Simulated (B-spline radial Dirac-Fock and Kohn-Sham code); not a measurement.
Two-hole binding energies of Sg

System: atomic seaborgium, 1s2 2s2 2p6 3s2 3p6 3d10 4s2 4p6 4d10 4f14 5s2 5p6 5d10 5f14 6s2 6p6 6d3 7s2 7p1 (an excited configuration).

Input of the calculation (task.json; shells as n, l, electrons):

```json
{"items": [{
  "Z": 106,
  "q": 0,
  "cfg": [[1, 0, 2], [2, 0, 2], [2, 1, 6], [3, 0, 2], [3, 1, 6], [3, 2, 10], [4, 0, 2], [4, 1, 6], [4, 2, 10], [4, 3, 14], [5, 0, 2], [5, 1, 6], [5, 2, 10], [5, 3, 14], [6, 0, 2], [6, 1, 6], [6, 2, 3], [7, 0, 2], [7, 1, 1]],
  "A": 269,
  "rrms": 5.9666,
  "do": ["binding", "quiet", "double"]
}]}
```

Run with: `python xray_run.py task.json out`

Method: relaxed Dirac-Fock hole states (ΔSCF) with Breit and QED corrections and a finite nucleus. Computed with a radial finite-basis atomic code. U is the two-hole binding energy less the two single-hole energies, the effective repulsion of the holes after relaxation. Each two-hole energy is an average over J within one jj subconfiguration.

| holes | E(a) (eV) | E(b) (eV) | E(ab) (eV) | U (eV) |
| --- | --- | --- | --- | --- |
| 1s⁻¹ 2p3/2⁻¹ | 164745.6 | 23926.8 | 189208.5 | 536.1 |
| 1s⁻¹ 3p1/2⁻¹ | 164745.6 | 8261.4 | 173266.5 | 259.5 |
| 1s⁻¹ 3d5/2⁻¹ | 164745.6 | 5303.6 | 170206.4 | 157.3 |
| 2s⁻² | 32828.2 | 32828.2 | 66077.2 | 420.8 |
| 2p1/2⁻² | 31795.9 | 31795.9 | ? | ? |
| 2p1/2⁻¹ 2p3/2⁻¹ | 31795.9 | 23926.8 | 56140.5 | 417.8 |
| 2s⁻¹ 3p3/2⁻¹ | 32828.2 | 6369.4 | 39344.0 | 146.3 |
| 2p3/2⁻¹ 3p1/2⁻¹ | 23926.8 | 8261.4 | 32365.6 | 177.4 |
| 2p3/2⁻¹ 3d3/2⁻¹ | 23926.8 | 5645.2 | 29740.2 | 168.1 |
| 3d3/2⁻¹ 3d5/2⁻¹ | 5645.2 | 5303.6 | 11069.2 | 120.3 |
| 3d5/2⁻² | 5303.6 | 5303.6 | 10722.9 | 115.7 |
| 4d3/2⁻² | 1348.9 | 1348.9 | 2739.4 | 41.6 |
| 4f5/2⁻² | 797.3 | 797.3 | 1638.5 | 44.0 |
| 5p1/2⁻¹ 5p3/2⁻¹ | 513.7 | 371.6 | 906.7 | 21.4 |

Task: Give the missing two-hole energy and U.

Result: E(ab) = 64173.7 eV and U = 581.9 eV.
